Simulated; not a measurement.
Results of a calculation; reference values are marked as such.
Valence configurations of Pu III (all share [Rn]). Code: a radial shooting solver on a logarithmic mesh with Libxc functionals. Model: Dirac Kohn-Sham, BLYP, spin-unpolarised, spherical densities, point nucleus; open shells are shared between the two j in proportion to 2j + 1. Energies are relative to 5f6; eigenvalues in eV.

valence,E (eV),e(5f5/2),e(5f7/2),e(6d3/2),e(6d5/2),e(7p1/2)
5f6,0.000,-15.511,-14.481,-,-,-
5f5.5 6d0.5,1.121,-17.147,-16.075,-14.188,-13.502,-
5f5 6d1,2.773,-18.876,-17.762,-14.818,-14.083,-
5f5.5 7p0.5,2.929,-18.511,-17.432,-,-,-11.941
5f5 7p1,6.965,-21.688,-20.561,-,-,-12.827
5f4 6d2,7.824,-22.551,-21.354,-16.086,-15.248,-
5f3 6d1 7s2,15.982,-29.974,-28.676,-19.694,-18.640,-
5f4 7p2,18.783,-28.434,-27.212,-,-,-14.502
5f2.5 6d1 7s2 7p0.5,25.092,-33.660,-32.315,-21.509,-20.355,-14.516
5f2 6d2 7p2,40.257,-36.714,-35.328,-23.079,-21.854,-15.364

NIST lists [Rn] 5f6 as the ground configuration; this level of theory agrees among the configurations tried. The energies are those of spherical spin-averaged densities, not of single terms.

Timing: 10 timed runs behind this needed 0.29 to 0.32 s of wall time each (median 0.31 s), on one thread (processor not recorded).
